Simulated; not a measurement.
Isolated molecules relaxed with PBE0-D4/def2-TZVP; ΔE leaves out vibrations. CCSD(T)/CBS adds triple-zeta CCSD(T) − MP2 to the extrapolated MP2 energy (def2 sets, frozen cores). This one scheme is used for every species. DFT in def2-TZVPP. One conformer a species, not always the lowest.

`O[SiH](O)CF` + `N[SiH](Cl)Cl` → `O[SiH](O)N[SiH](Cl)Cl` + fluoromethane  (ligand exchange at the Si–C bond)

(1) Is it downhill or uphill in electronic energy at CCSD(T)/CBS, and by how much? (Estimate.)

(2) What do these levels give: r2SCAN-D4, ωB97M-V, PBE, MP2/def2-TZVPP, HF/def2-QZVPP, HF/CBS(def2)? (Best estimate.)

Largest T1 diagnostic among the species: 0.011.

## Answers

(1) Computed: Downhill: ΔE = -99.5 kJ/mol.

(2) The program gave: r2SCAN-D4 -95.9, ωB97M-V -95.7, PBE -81.8, MP2/def2-TZVPP -104.7, HF/def2-QZVPP -103.6, HF/CBS(def2) -103.7 kJ/mol.

The D4 term adds −10.0 kJ/mol with B3LYP and −5.9 kJ/mol with PBE0; it sums over pairs of atoms, weighted by their polarisabilities, and B3LYP, whose exchange is more repulsive, gets the larger term. From PBE to PBE0 (25 % exact exchange), in def2-TZVPP and without D4, ΔE moves by −7.0 kJ/mol.

B3LYP here is the variant with VWN-RPA as its local correlation; programs differ in this.

Wall-clock times of runs on species here (5 to 12 atoms): PBE0-D4/def2-TZVPP single point (4 runs), 0.55 to 4.7 s each on 2 to 4 threads, plus one NVIDIA H100 GPU for one of the runs; PBE0-D4/def2-TZVP vibrational analysis (2 runs), 7.5 to 90 s each on 2 threads. They ran on AMD EPYC 7R13 or Arm Neoverse V1 (where recorded). Some hosts and some GPUs were shared, and the program was a development build.
